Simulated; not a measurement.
Values are calculated unless marked as measured or tabulated.
Species: Cf2+. Configuration: [Rn] 5f10 (the NIST ground configuration).

Code: a radial shooting solver on a logarithmic mesh with Libxc functionals. Model: Dirac Kohn-Sham, PBE, spin-unpolarised, spherical densities, point nucleus; open shells fill j = l - 1/2 first.

Energy parts (eV):
part                       energy
total                  -900930.25
kinetic                1150916.16
electron-nucleus      -2368682.99
Hartree                 331518.63
exchange-correlation    -14682.05

Orbitals (lengths in bohr, moments of r in powers of bohr; r(max) is where P^2 peaks; r(90%) holds 90 % of the orbital's charge):
| orbital | occ. | eigenvalue (eV) | r(90%) | <r^4> | <r^2> | r(max) | small-component weight |
|---|---|---|---|---|---|---|---|
| 1s1/2 | 2 | -135467.5 | 0.0231 | 1.380e-07 | 0.0002170 | 0.007182 | 1.49e-01 |
| 2s1/2 | 2 | -25934.84 | 0.0813 | 0.00001811 | 0.003165 | 0.04389 | 3.55e-02 |
| 2p1/2 | 2 | -25044.44 | 0.0700 | 0.00001017 | 0.002151 | 0.03074 | 3.56e-02 |
| 2p3/2 | 4 | -19771.07 | 0.0848 | 0.00002157 | 0.003310 | 0.04050 | 2.92e-02 |
| 3s1/2 | 2 | -6685.196 | 0.197 | 0.0006438 | 0.02055 | 0.1244 | 1.23e-02 |
| 3p1/2 | 2 | -6283.053 | 0.190 | 0.0005405 | 0.01835 | 0.1147 | 1.22e-02 |
| 3p3/2 | 4 | -5047.664 | 0.217 | 0.0009326 | 0.02440 | 0.1340 | 1.03e-02 |
| 3d3/2 | 4 | -4432.511 | 0.193 | 0.0005802 | 0.01816 | 0.1025 | 1.02e-02 |
| 3d5/2 | 6 | -4191.934 | 0.201 | 0.0006751 | 0.01975 | 0.1075 | 9.79e-03 |
| 4s1/2 | 2 | -1773.789 | 0.413 | 0.01266 | 0.09405 | 0.2761 | 4.56e-03 |
| 4p1/2 | 2 | -1589.763 | 0.414 | 0.01271 | 0.09314 | 0.2716 | 4.45e-03 |
| 4p3/2 | 4 | -1257.520 | 0.467 | 0.02065 | 0.1192 | 0.3081 | 3.73e-03 |
| 4d3/2 | 4 | -971.5011 | 0.471 | 0.02086 | 0.1167 | 0.2949 | 3.52e-03 |
| 4d5/2 | 6 | -911.9798 | 0.486 | 0.02374 | 0.1247 | 0.3050 | 3.35e-03 |
| 4f5/2 | 6 | -535.1782 | 0.482 | 0.02275 | 0.1142 | 0.2557 | 3.01e-03 |
| 4f7/2 | 8 | -518.8677 | 0.489 | 0.02419 | 0.1179 | 0.2600 | 2.94e-03 |
| 5s1/2 | 2 | -414.1004 | 0.831 | 0.2113 | 0.3888 | 0.5643 | 1.56e-03 |
| 5p1/2 | 2 | -339.4898 | 0.866 | 0.2470 | 0.4168 | 0.5772 | 1.45e-03 |
| 5p3/2 | 4 | -255.1547 | 0.980 | 0.4069 | 0.5343 | 0.6506 | 1.18e-03 |
| 5d3/2 | 4 | -147.1707 | 1.10 | 0.6433 | 0.6537 | 0.6917 | 9.71e-04 |
| 5d5/2 | 6 | -134.6713 | 1.14 | 0.7461 | 0.7029 | 0.7149 | 9.12e-04 |
| 6s1/2 | 2 | -70.1609 | 1.86 | 5.244 | 1.905 | 1.190 | 3.73e-04 |
| 6p1/2 | 2 | -48.3432 | 2.11 | 8.586 | 2.393 | 1.293 | 2.96e-04 |
| 6p3/2 | 4 | -35.3665 | 2.50 | 17.05 | 3.352 | 1.508 | 2.08e-04 |
| 5f5/2 | 6 | -18.8613 | 1.89 | 6.448 | 1.688 | 0.8646 | 4.59e-04 |
| 5f7/2 | 4 | -17.2434 | 1.98 | 7.804 | 1.830 | 0.8831 | 4.34e-04 |

The highest occupied level is 5f7/2 at -17.243 eV. The density falls to 0.001 e/bohr^3 at r = 3.60 bohr. For comparison, the ionisation energy in NIST's Atomic Spectra Database is 22.4 eV (semi-empirical). In exact Kohn-Sham theory the highest level is minus the ionisation energy, but local and semilocal functionals leave it too shallow, through self-interaction and a potential that decays too fast; potentials with the right tail come closer. Summed over all electrons, <r^2> = 54.12 bohr^2, which gives a Langevin (diamagnetic) susceptibility term of -42.9 x 10^-6 cm^3/mol.

Beside tabulated values, note that spin-unpolarised runs miss the spin-polarisation part of the exchange energy of open shells.

Run time: the run behind this took 0.29 s on one thread (processor not recorded).
